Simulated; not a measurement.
Results of a calculation; reference values are marked as such.
Species: neutral mendelevium. Configuration: [Xe] 4f14 5d10 5f13 6s1.5 6p6 7s2 7p0.5 (fractional occupations, a model configuration).

Level of theory: non-relativistic Kohn-Sham, PBE, spin-polarised, spherical densities, point nucleus; open shells are filled with parallel spins first (spin-orbit coupling, left out, can overturn this in heavy ions); relativity is left out, which matters for an element this heavy (a radial shooting solver on a logarithmic mesh with Libxc functionals).

Energy parts (eV):
total: -871722.96
kinetic: 871562.87
electron-nucleus: -2068846.78
Hartree: 339389.33
exchange-correlation: -13828.38

Orbitals (lengths in bohr, moments of r in powers of bohr; r(max) is where P^2 peaks):
orbital	occ.	eigenvalue (eV)	r(max)	<r^4>	<r^2>	<r>
1s up	1	-121945.1	0.009938	2.249e-07	0.0002990	0.01496
1s down	1	-121945.1	0.009938	2.249e-07	0.0002990	0.01496
2s up	1	-21549.76	0.05363	0.00003465	0.004558	0.06240
2s down	1	-21549.72	0.05363	0.00003465	0.004558	0.06240
2p up	3	-20916.29	0.04146	0.00002136	0.003338	0.05256
2p down	3	-20916.26	0.04146	0.00002136	0.003338	0.05256
3s up	1	-5593.044	0.1441	0.001082	0.02707	0.1542
3s down	1	-5592.819	0.1441	0.001082	0.02707	0.1542
3p up	3	-5276.548	0.1347	0.0009294	0.02458	0.1459
3p down	3	-5276.339	0.1347	0.0009293	0.02458	0.1459
3d up	5	-4685.103	0.1046	0.0005811	0.01843	0.1259
3d down	5	-4684.945	0.1046	0.0005811	0.01843	0.1259
4s up	1	-1474.870	0.3105	0.01951	0.1177	0.3236
4s down	1	-1474.763	0.3105	0.01950	0.1177	0.3236
4p up	3	-1323.793	0.3063	0.01965	0.1170	0.3215
4p down	3	-1323.681	0.3063	0.01965	0.1169	0.3215
4d up	5	-1040.758	0.2926	0.01941	0.1133	0.3145
4d down	5	-1040.629	0.2926	0.01941	0.1133	0.3145
4f up	7	-644.5758	0.2437	0.01735	0.1009	0.2954
4f down	7	-644.3908	0.2437	0.01734	0.1009	0.2953
5s up	1	-321.7122	0.6229	0.3146	0.4750	0.6523
5s down	1	-321.0378	0.6228	0.3142	0.4747	0.6521
5p up	3	-259.7378	0.6372	0.3698	0.5104	0.6747
5p down	3	-259.0442	0.6371	0.3692	0.5100	0.6744
5d up	5	-149.4505	0.6713	0.5598	0.6115	0.7342
5d down	5	-148.7115	0.6711	0.5588	0.6109	0.7338
5f up	7	-18.7218	0.7740	2.818	1.180	0.9889
5f down	6	-17.9142	0.7734	2.870	1.185	0.9903
6s up	1	-43.2487	1.344	8.968	2.483	1.491
6s down	0.5	-42.4963	1.346	9.113	2.500	1.495
6p up	3	-26.4170	1.472	15.49	3.188	1.682
6p down	3	-25.7755	1.476	15.89	3.224	1.691
7s up	1	-4.3014	3.753	668.2	20.91	4.310
7s down	1	-4.0220	3.718	668.9	20.86	4.301
7p up	0.5	-1.9637	4.669	1932	34.67	5.522
7p down	0	-1.6656	4.674	2008	35.29	5.566

The highest occupied level is 7p up at -1.964 eV. The electron density at the nucleus is 7.459e+05 e/bohr^3.

Run time: the calculation behind this took 0.31 s of wall time on one thread (processor not recorded).
